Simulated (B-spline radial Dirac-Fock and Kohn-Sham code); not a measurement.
**Fm³⁺: non-radiative channels of the N3 vacancy**

System: Fm³⁺, [Rn] 5f11.

The run's input, task.json:

```json
{"items": [{
  "Z": 100,
  "q": 3,
  "cfg": [[1, 0, 2], [2, 0, 2], [2, 1, 6], [3, 0, 2], [3, 1, 6], [3, 2, 10], [4, 0, 2], [4, 1, 6], [4, 2, 10], [4, 3, 14], [5, 0, 2], [5, 1, 6], [5, 2, 10], [5, 3, 11], [6, 0, 2], [6, 1, 6]],
  "A": 257,
  "rrms": 5.8852,
  "do": ["binding", "quiet", "decay"],
  "holes": ["K", "L1", "L2", "L3", "M1", "M2", "M3", "M4", "M5", "N1", "N2", "N3", "N4", "N5", "N6", "N7"]
}]}
```

Run with: `python xray_run.py task.json out`

The computed values come from a radial B-spline solver: one-electron (LDA, Dirac) transition rates at Dirac-Fock energies. Kinetic energies are configuration averages from the vacuum level; the two-hole energies are estimated from single-hole states.

```csv
transition,kinetic energy (eV),width (meV),share (%)
N3-N5O3,39.59,1420,15.1
N3-N4O4,99.17,210,2.2
N3-N4O5,113.4,306,3.3
N3-N5O4,165.1,1310,14.0
N3-N5O5,180.4,1560,16.6
N3-N5P1,263.5,251,2.7
N3-N6O1,–,116,1.2
N3-N7O1,–,273,2.9
N3-N5P2,292.2,232,2.5
N3-N5P3,310.1,198,2.1
N3-N5O6,319.2,169,1.8
N3-N5O7,321.6,209,2.2
N3-N7O2,–,196,2.1
N3-N6O3,–,550,5.9
N3-N7O3,–,666,7.1
N3-O3O5,910.7,128,1.4
```

A dash stands for an energy that rests on an unreliable hole state.

Coster-Kronig rates are the weakest part of this model and often come out 1.5 to 2.5 times too large. The listed channels hold 83 % of the non-radiative rate. Summed by principal shells, of 9.40 eV in all: NNO 80.3 %, NNP 11.0 %, NOO 6.9 %, NOP 1.1 %, NNN 0.7 %.
